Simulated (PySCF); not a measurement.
**How the electrostatic solvation energy scales with the dielectric constant**

System: BiF₃, singlet, geometry from GFN2-xTB (such geometries of metal compounds can be far from the true shape) (core potentials on Bi). Level: B3LYP/def2-SVP (PySCF). Sums are taken with unrounded values, so a last digit can differ.

IEF-PCM at a fixed geometry gives E(solvent) - E(gas) = -14.37 kcal/mol in dimethylsulfoxide (ε = 46.826). Other solvents: 2-propanol (ε = 19.264), chloroform (ε = 4.7113).

Estimate the other solvents by scaling with f(ε) = (ε - 1)/(2ε + 1) (Onsager, for a dipole).

f = 0.4842 for dimethylsulfoxide; each estimate is -14.37 × f(ε)/0.4842.
| solvent | f(ε) | estimate (kcal/mol) | IEF-PCM run (kcal/mol) |
|---|---|---|---|
| 2-propanol | 0.4621 | -13.71 | -13.63 |
| chloroform | 0.3561 | -10.57 | -10.22 |
The scaling leaves out higher multipoles, the cavity's shape and the solute's polarisation. Cavity and dispersion terms are in neither column.
